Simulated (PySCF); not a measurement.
C6H13, charge +1, singlet, geometry from GFN2-xTB (a state made from the parent by changing its charge).

The PySCF input:
```python
from pyscf import gto, scf, dft

mol = gto.M(
    atom='''
C    -2.68553839    0.32747214    0.07489100
C    -1.40792700    0.38506938   -0.62675401
C    -0.44259839   -0.67273470   -0.60971474
C     0.20168605    0.23508956    0.50384375
C     1.67857842    0.52058965    0.20664098
C     2.51676723   -0.74611260    0.31022722
H    -2.70840184   -0.41807609    0.86674351
H    -3.41894016    0.02097921   -0.68203468
H    -3.02297345    1.29426897    0.44477559
H    -1.25055698    1.21106013   -1.31321881
H     0.20187877   -0.77017089   -1.47590578
H    -0.76864188   -1.63542649   -0.23299254
H     0.05103654   -0.26451498    1.46145091
H    -0.29043690    1.22369428    0.60711620
H     1.78764034    0.96450619   -0.78363911
H     2.03403421    1.24982363    0.93690453
H     2.23465583   -1.48416489   -0.43531127
H     2.42270983   -1.19313211    1.29631335
H     3.56218835   -0.49508757    0.15499300
''',
    basis='sto-3g',
    charge=1,
    verbose=4,
)

mf = dft.RKS(mol)
mf.xc = 'm062x'
mf.kernel()
```

Question: Estimate the total energy that PySCF with M062X/STO-3G returns for this input.

Answer: -233.346781 Ha

Question: Estimate the HOMO energy that M062X/STO-3G returns for this input.

Answer: -14.53 eV

Question: What is the computed number of basis functions (M062X/STO-3G)?

Answer: 43

Question: Give the HOMO-LUMO gap at the level M062X/STO-3G.

Answer: 9.09 eV

Question: What Mulliken (on the basis functions themselves) charges in atom order does M062X/STO-3G give?

Answer: C1 -0.24, C2 0.11, C3 -0.13, C4 -0.13, C5 -0.12, C6 -0.22, H7 0.14, H8 0.17, H9 0.15, H10 0.18, H11 0.16, H12 0.16, H13 0.15, H14 0.14, H15 0.10, H16 0.11, H17 0.08, H18 0.09, H19 0.11

Question: What is the computed nuclear repulsion energy (M062X/STO-3G)?

Answer: 248.0952 Eh

Question: Roughly what does it cost on one core?

Answer: very roughly 11 core-seconds.
